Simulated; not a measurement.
Reactions of `OC(=[Se])O[SiH3]`.

Isolated molecules relaxed with PBE0-D4/def2-TZVP; ΔE leaves out vibrations. CCSD(T)/CBS is the MP2 limit (def2-TZVPP, def2-QZVPP) plus CCSD(T) − MP2 in def2-TZVPP, frozen cores. This one scheme is used for every species. For Se outer-core shells are correlated without core-valence functions, which leaves a few kJ/mol of doubt a bond. Scalar relativity is left out up to krypton. Each species was taken in one conformer, which may not be the lowest.

**Question.** Order these by ΔE at CCSD(T)/CBS, lowest first. (Best estimate.)
A. `OC(=[Se])O[SiH3]` + `N[SiH](N)N` → `N[SiH](N)N[SiH3]` + `OC(O)=[Se]`
B. `OC(=[Se])O[SiH3]` + `NCN` → `NCN[SiH3]` + `OC(O)=[Se]`
C. `OC(=[Se])O[SiH3]` + `CS[Si]O` → `CS[Si]O[SiH3]` + `OC(O)=[Se]`

**Answer.** C (-0.07 eV), A (+0.31 eV), B (+0.42 eV).

Largest T1 diagnostic: 0.016, for `OC(=[Se])O[SiH3]`.

Wall-clock times of runs on species here: CCSD(T)/def2-TZVPP single point (8 runs), 15 s to 17 min each. They ran on 2 to 4 threads of various AMD EPYC, Arm Neoverse and Intel Xeon processors, plus one NVIDIA H100 GPU for one of the runs. Shared hosts and GPUs; development build.
